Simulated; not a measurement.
Trial structure: C2H8Cl2Si2 (intended: SMILES C[SiH2][Si](C)(Cl)Cl), all coordinates scaled by 1.20.

```xyz
14

C      2.2637     0.6317    -0.8702
Si     1.2502    -1.1106     0.1050
Si    -1.0617    -0.2936     1.1812
C     -2.3667     0.5579    -0.4272
Cl    -2.2190    -2.2452     2.2589
Cl    -0.5994     1.4710     2.9081
H      1.4791     1.1214    -1.8276
H      2.4954     1.5753     0.0397
H      3.4172     0.2329    -1.4013
H      0.9265    -2.3556    -1.1022
H      2.2886    -1.7645     1.3724
H     -1.7536     1.5957    -0.9921
H     -3.5201     0.9582     0.1032
H     -2.6005    -0.3745    -1.3480
```
Charge 0, spin multiplicity 1.

Task: Describe the outcome of relaxing it with B3LYP (VWN5)-D3(BJ)/def2-TZVP, restricted.

Result: After 15 energy evaluations the energy has fallen by 196.0 kcal/mol and the intended bonds are there. Against the start: Newly counted as bonds: C1–H7 (1.33 → 1.09 Å), C1–H8 (1.33 → 1.09 Å), C1–H9 (1.33 → 1.09 Å), Si2–Si3 (2.68 → 2.34 Å), Si2–H10 (1.76 → 1.49 Å), Si2–H11 (1.76 → 1.48 Å), C4–H12 (1.33 → 1.09 Å), C4–H13 (1.33 → 1.09 Å), C4–H14 (1.33 → 1.09 Å). The end point (C1): minimum.

Final geometry:
Bond lengths (Å): C1–Si2 1.880, C1–H7 1.092, C1–H8 1.091, C1–H9 1.092, Si2–Si3 2.340, Si2–H10 1.486, Si2–H11 1.483, Si3–C4 1.862, Si3–Cl5 2.075, Si3–Cl6 2.081, C4–H12 1.092, C4–H13 1.091, C4–H14 1.092; angles (°): Si2–C1–H7 111.0, Si2–C1–H8 110.4, Si2–C1–H9 110.9, H7–C1–H8 108.1, H7–C1–H9 108.0, H8–C1–H9 108.3, C1–Si2–Si3 109.8, C1–Si2–H10 110.9, C1–Si2–H11 111.2, Si3–Si2–H10 108.3, Si3–Si2–H11 107.9, H10–Si2–H11 108.6, Si2–Si3–C4 116.0, Si2–Si3–Cl5 109.3, Si2–Si3–Cl6 107.3, C4–Si3–Cl5 108.2, C4–Si3–Cl6 107.8, Cl5–Si3–Cl6 108.0, Si3–C4–H12 110.2, Si3–C4–H13 110.5, Si3–C4–H14 110.2, H12–C4–H13 108.5, H12–C4–H14 108.8, H13–C4–H14 108.6.

Bonds are judged by distance (1.2 times the sum of covalent radii, 1.32 for bridging hydrogen, 1.5 where pieces are held stiffly; atoms across a flat four-ring of two O, N, S or halogen bridges, and doubly bridged s-block atoms, are not joined).
